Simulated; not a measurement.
Program: an electronic-structure code.

Input:

```yaml
crystal:
  periodic: [false, false, false]
  atoms:
    - { symbol: C, position_ang: [-0.874933, -1.882649, 0.399503] }
    - { symbol: Al, position_ang: [-0.008114, -0.380078, 1.246227] }
    - { symbol: F, position_ang: [0.238788, -0.379117, 2.886792] }
    - { symbol: "N", position_ang: [0.588275, 1.063835, 0.40569] }
    - { symbol: Si, position_ang: [0.572402, 1.505352, -1.267893] }
    - { symbol: H, position_ang: [-0.191945, -2.738683, 0.348937] }
    - { symbol: H, position_ang: [-1.748753, -2.208246, 0.97337] }
    - { symbol: H, position_ang: [-1.197436, -1.656716, -0.620863] }
    - { symbol: H, position_ang: [1.021356, 1.752376, 1.008149] }
    - { symbol: H, position_ang: [1.939306, 1.703497, -1.812934] }
    - { symbol: H, position_ang: [-0.182447, 2.759642, -1.516155] }
    - { symbol: H, position_ang: [-0.079499, 0.405386, -2.016822] }
basis:
  gaussian: { orbitals: def2-SVP }
hamiltonian:
  xc: { name: BHLYP }
  dispersion: d4
neb:
  order_check: false
  images: 9
  f_tol: 0.05
  max_iterations: 8
  max_displacement: 0.5
  optimiser: lbfgs
  final_atoms:
    - { symbol: C, position_ang: [-0.579143, -2.00269541, 0.37542325] }
    - { symbol: Al, position_ang: [-0.06973146, -0.35764892, 1.24693115] }
    - { symbol: F, position_ang: [-0.00467549, -0.28074507, 2.90300026] }
    - { symbol: "N", position_ang: [0.36076709, 1.15297562, 0.42268152] }
    - { symbol: Si, position_ang: [0.44067481, 1.56084427, -1.25758501] }
    - { symbol: H, position_ang: [0.13020947, -2.80306037, 0.61368871] }
    - { symbol: H, position_ang: [-1.56170202, -2.33926544, 0.72375228] }
    - { symbol: H, position_ang: [-0.62121524, -1.90417124, -0.71280193] }
    - { symbol: H, position_ang: [0.60240129, 1.91688797, 1.04141908] }
    - { symbol: H, position_ang: [0.07430551, 0.35251741, -2.03277969] }
    - { symbol: H, position_ang: [1.79977719, 1.9935318, -1.66960773] }
  initial_path: idpp
```

Run as:

```bash
$ dft run input.yaml --threads 2 --pin off --max-ram 3072MiB --backend cpu --events-out ev --progress --plain --runs-dir out
```

**Question.** What does the program answer?

**Answer.** The input was rejected before any iteration.

```
Error: invalid value for `neb.final_atoms`: lists 11 atoms but crystal.atoms has 12 — the final endpoint must contain the same atoms in the same order
```

Timing: the BHLYP-D4/def2-SVP path search behind this (12 atoms in its input) lasted 0.02 s of wall time on 2 threads of Intel Xeon 6975P-C (Granite Rapids). The host was shared with other jobs. The program was a development build.
